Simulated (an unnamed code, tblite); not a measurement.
Spin states of Ge3C2 (the lowest singlet isomer of a short search), each relaxed with PBE-D4/def2-SVP in the unnamed code. Electronic energies in the gas phase.

The xTB rows come from tblite. The structure comes from a short search, and lower isomers may exist.

Singlet geometry (Cs within 0.1 Å):

```xyz
5

Ge   -0.1834   -1.6038    1.7746
Ge    0.1160    1.6157   -1.8502
Ge    1.1474    0.3584    0.6090
C    -0.4864    0.2694   -0.7682
C    -0.5936   -0.6398    0.2349
```

Triplet geometry (C2v within 0.1 Å):

```tsv
atom	x (Å)	y (Å)	z (Å)
Ge1	1.033	-0.881	-1.886
Ge2	-0.847	0.706	2.045
Ge3	0.829	-0.779	0.711
C4	-0.771	0.699	0.114
C5	-0.245	0.255	-0.985
```

Quintet geometry (Cs within 0.1 Å):

```xyz
5

Ge   -1.7996   -0.7690   -1.0511
Ge    2.1522    1.9641    0.0078
Ge   -0.8391   -1.7752    1.2043
C     0.7261    0.7237   -0.0704
C    -0.2396   -0.1437   -0.0906
```

⟨S²⟩: triplet 2.01 at PBE0-D4/def2-TZVP (pure 2.00), quintet 6.02 at PBE0-D4/def2-TZVP (pure 6.00).

Run but left out: HF/STO-3G (singlet: restricted singlet, unstable in another Hartree–Fock run and untested here); HF/def2-TZVP (singlet: restricted singlet, unstable towards broken spin symmetry); MP2/def2-TZVP (quintet: ⟨S²⟩ 6.18, where a pure state has 6.00).

Only these spin states were relaxed. The triplet has other bonds than the singlet, so the gap mixes isomer and spin. The quintet has other bonds than the singlet, so the gap mixes isomer and spin.

```json
{"level": "GFN1-xTB", "triplet − singlet (kJ/mol)": "30.4", "quintet − singlet (kJ/mol)": "261.1", "lowest of these": "singlet"}
{"level": "GFN2-xTB", "triplet − singlet (kJ/mol)": "58.0", "quintet − singlet (kJ/mol)": "261.2", "lowest of these": "singlet"}
{"level": "PBE-D4/def2-TZVP", "triplet − singlet (kJ/mol)": "28.2", "quintet − singlet (kJ/mol)": "217.9", "lowest of these": "singlet"}
{"level": "r2SCANh-D4/def2-TZVP", "triplet − singlet (kJ/mol)": "12.2", "quintet − singlet (kJ/mol)": "207.2", "lowest of these": "singlet"}
```

Task: Estimate the rows for r2SCAN-D4/def2-TZVP, B97M-V/def2-TZVP, PBE0-D4/def2-TZVP.

Result: 
```tsv
level	triplet − singlet (kJ/mol)	quintet − singlet (kJ/mol)	lowest of these
r2SCAN-D4/def2-TZVP	15.1	207.0	singlet
B97M-V/def2-TZVP	25.5	215.6	singlet
PBE0-D4/def2-TZVP	18.9	218.0	singlet
```

The xTB methods have no term that favours high spin, so they put low spin too low.

Wall-clock times with 5 atoms in the input: PBE-D4/def2-TZVP single point in the unnamed code (3 runs), 2.7 to 4.8 s each on 4 threads; PBE0-D4/def2-TZVP single point in the unnamed code (3 runs), 7 to 12 s each on 4 threads; r2SCAN-D4/def2-TZVP single point in the unnamed code (3 runs), 5.5 to 9 s each on 4 threads; r2SCANh-D4/def2-TZVP single point in the unnamed code (3 runs), 8.5 to 13 s each on 4 threads; B97M-V/def2-TZVP single point in the unnamed code (3 runs), 6.5 to 12 s each on 4 threads; PBE-D4/def2-SVP relaxation in the unnamed code (3 runs), 8 to 34 s each on 4 threads. They ran on Intel Xeon at 2.7 GHz. The times give a sense of scale, and aren't a controlled comparison. The hosts were shared with other jobs. The unnamed code was a development build.
